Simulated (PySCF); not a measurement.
The bridging unit E of a benzo-fused heterole is swapped. All species are isolated molecules in the gas phase. Strings in code marks are SMILES.

These are PBE-D3(BJ)/def2-TZVP // PBE0-D3(BJ)/def2-SVP in PySCF values and carry that method's errors. All candidates: neutral, multiplicity 1. Delta-SCF ions had no search for a lower state. Excitations are Tamm–Dancoff values on a coarser integration grid. The basis has no diffuse functions, so Rydberg states are missing or too high.

The vertical ionisation energy (Delta-SCF) is 8.17 eV, the LUMO comes out as -1.54 eV and the T1 excitation (TDA) comes out as 3.50 eV.

### Question
Say which member has these values.
A. `[CH]1=Cc2cccc[c]2[SnH2]1`
B. `[CH]1=Cc2cccc[c]2[GeH2]1`
C. `c1ccc2occc2c1`
D. `c1ccc2[nH]ccc2c1`

### Answer
C, `c1ccc2occc2c1`. The others give `c1ccc2[nH]ccc2c1`: 7.60 eV, -1.21 eV, 3.38 eV; `[CH]1=Cc2cccc[c]2[GeH2]1`: 8.14 eV, -2.17 eV, 3.02 eV; `[CH]1=Cc2cccc[c]2[SnH2]1`: 8.09 eV, -2.16 eV, 3.03 eV
